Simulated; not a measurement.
Molecule: C2H4BO2 (charge -1, singlet). It need not be the lowest isomer of its formula. Whether it binds its extra electron was not tested at this geometry. 
Structure (B3LYP-D3(BJ)/def2-TZVP minimum search):
```
C
C 1 1.3248
H 2 1.1040 1 123.82
H 2 1.1094 3 111.14 1 180.00
B 1 1.4707 2 145.72 3 180.00
O 5 1.4206 1 124.36 2 -93.48
H 6 0.9607 5 106.86 1 5.26
O 5 1.4206 6 110.98 7 179.11
H 8 0.9607 5 106.86 6 -179.11
```
Charge -1, spin multiplicity 1.

Basis-set convergence of Hartree-Fock and MP2 correlation energies (hartree) with the program. Valence correlation only, unless marked. Spin-orbit coupling is left out. No relativistic terms. This anion needs diffuse functions, which these sets lack.

| basis | functions | E(HF) | E(corr, MP2) |
|---|---|---|---|
| cc-pVDZ | 90 | -252.51194 | -0.72534 |
| cc-pVTZ | 206 | -252.59951 | -0.91294 |
| cc-pVQZ | 395 | … | … |

Q: Some entries are withheld; supply them.

A: 
- cc-pVQZ, E(HF): -252.62138
- cc-pVQZ, E(corr, MP2): -0.98035
